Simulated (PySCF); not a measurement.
## Where the electron goes

Compound: C6H13N.
Cartesian coordinates in Å at the PBE0-D3(BJ)/def2-SVP level; atoms count from 1:
```
atom  x, y, z in Å
C1    -2.3946    1.6663   -0.6922
C2    -2.2315    0.6055    0.1013
C3    -1.8153   -0.7598   -0.3480
C4    -0.4518   -1.1610    0.2077
N5     0.5862   -0.3098   -0.3120
C6     1.8887   -0.5200    0.2708
C7     2.9173    0.4241   -0.3198
H8    -2.2471    1.5945   -1.7749
H9    -2.6882    2.6408   -0.2928
H10   -2.3840    0.7261    1.1828
H11   -2.5622   -1.5000   -0.0128
H12   -1.7785   -0.8005   -1.4485
H13   -0.2363   -2.2051   -0.0815
H14   -0.4999   -1.1592    1.3231
H15    0.3070    0.6659   -0.2161
H16    2.1899   -1.5645    0.0716
H17    1.8837   -0.4199    1.3816
H18    2.6612    1.4745   -0.1036
H19    3.9181    0.2350    0.0959
H20    2.9622    0.3086   -1.4130
```

Computed, not measured: PySCF 2.14.0, density-fitted response routines, TDDFT PBE0/def2-SVPD, vertical, gas phase, core orbitals frozen in the response.

Frontier orbitals with the atoms that hold most of them (Löwdin shares over 4%, at most four atoms; ? is withheld):

| orbital | ε (eV) | atoms |
| --- | --- | --- |
| LUMO+2 | 1.26 | C7 12%, H11 10%, H10 10%, H14 10% |
| LUMO+1 | 0.88 | C7 16%, C6 12%, C1 8%, C2 8% |
| LUMO | 0.13 | ? |
| HOMO | ? | ? |
| HOMO-1 | -7.56 | C1 38%, C2 34%, C3 7%, C4 4% |
| HOMO-2 | -9.33 | C3 14%, C2 12%, C4 10%, C6 9% |
| HOMO-3 | -9.59 | C6 13%, C7 10%, C3 10%, N5 9% |

Task: Give the leading atoms of the LUMO.

Result: C1 (bonded to C and 2 H) 33%; C2 (bonded to 2 C and H) 32%; H8 (bonded to C) 6%; H9 (bonded to C) 6%. By element: carbon 64% or more, hydrogen 12% or more.

Task: Give the leading atoms of the HOMO.

Result: N5 (bonded to 2 C and H) 57%; C6 (bonded to C, N and 2 H) 10%; C4 (bonded to C, N and 2 H) 10%; H17 (bonded to C) 5%. By element: nitrogen 57%, carbon 20% or more, hydrogen 5% or more.

Task: What is the HOMO energy, and the HOMO–LUMO gap?

Result: ε(HOMO) = -6.33 eV; the gap is 6.46 eV (0.2374 hartree).

Task: How does S1 compare with the orbital gap of 6.46 eV?

Result: S1 is at 5.41 eV (f = 0.011), 1.05 eV below the gap, made of HOMO→LUMO (99%). Without the coupling terms of the response equations the lowest excitation would equal the gap.

Task: One configuration dominates each of S1 and S2. Which, and how do the shares of the two leading atoms of either orbital change from the occupied to the empty one?

Result: 
- S1 (5.41 eV, f 0.011), HOMO→LUMO (99%): N5 57% → at most 6%, C6 10% → at most 6%, C1 at most 6% → 33%, C2 at most 6% → 32%
- S2 (6.07 eV, f 0.0053), HOMO→LUMO+1 (95%): N5 57% → at most 8%, C6 10% → 12%, C7 at most 6% → 16%

Löwdin shares depend on the basis, the more so with diffuse functions.

One conformer stands for the species.

Timing: the TDDFT PBE0/def2-SVPD run behind this (20 atoms in its input) needed 59 s of wall time on one thread of Intel Xeon Platinum 8488C, with a peak memory of 1.1 GiB. The host was shared with other jobs, which can slow a run.
